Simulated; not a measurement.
## Which is lower?

The two ends of one reaction step of CH6Cl2Si, closed shell (PBE0-D4/def2-TZVP).

A:

```tsv
atom	x (Å)	y (Å)	z (Å)
Si1	-0.6157	-0.7304	-0.5771
C2	1.1810	-0.3358	-0.3538
H3	-0.8727	-1.5230	-1.8026
H4	-1.1934	-1.4160	0.6022
Cl5	-1.6851	1.0387	-0.8094
H6	-1.0317	1.8223	1.3612
Cl7	-0.4365	1.9277	2.4996
H8	1.3337	0.2664	0.5440
H9	1.5683	0.2128	-1.2145
H10	1.7521	-1.2626	-0.2495
```

B:

```xyz
10
angstrom
Si -1.9509 -0.4149 0.1148
C 1.9270 0.2755 -0.1186
H -0.8950 -1.4391 0.0114
H -3.3061 -0.9953 0.1780
Cl -1.8472 0.7962 -1.5245
H 1.4207 0.6883 0.7536
Cl -1.6395 0.6736 1.8130
H 2.9255 0.7051 -0.1948
H 1.3594 0.5172 -1.0169
H 2.0061 -0.8067 -0.0161
```

Program: an electronic-structure code. Basis: def2-TZVPP. Cores are frozen in the correlated methods. B3LYP uses VWN-RPA correlation.

**Question.** Which structure is lower at CCSD(T), and by how much? (To be estimated.)

**Answer.** The calculation gives: B, by 20.31 kcal/mol (electronic energy, against the other). By their contacts, A is a complex of CH₅ClSi ([CH3][SiH2][Cl]) + HCl and B is a complex of SiH₂Cl₂ ([Cl][SiH2][Cl]) + CH₄.

All methods give the same order:

```
      method  E(B) − E(A) (kcal/mol)
       SPW92                  -17.03
      PBE-D4                  -19.59
     BLYP-D4                  -20.26
   r2SCAN-D4                  -21.11
      B97M-V                  -21.50
     PBE0-D4                  -20.18
    B3LYP-D4                  -20.76
  r2SCAN0-D4                  -21.26
    BHLYP-D4                  -21.71
CAM-B3LYP-D4                  -20.52
     wB97X-V                  -20.80
     wB97M-V                  -20.80
      B2PLYP                  -21.38
    PBE-QIDH                  -20.93
  RPA on PBE                  -20.19
          HF                  -24.07
         MP2                  -21.08
        CCSD                  -20.60
     CCSD(T)                  -20.31
```

T1 diagnostic: at most 0.009.

Labels in which every atom is bracketed show which atoms are joined, not bond orders.

For scale, one of the runs: CCSD(T)/def2-TZVPP, 241 basis functions, launched by `dft run in.yaml --threads 4 --pin off --events-out ev --progress --plain --max-ram 9574MiB`. The run took 81 s on 4 CPU threads of an Arm Neoverse V2 (shared host), with 4.2 GiB of host memory at its peak.
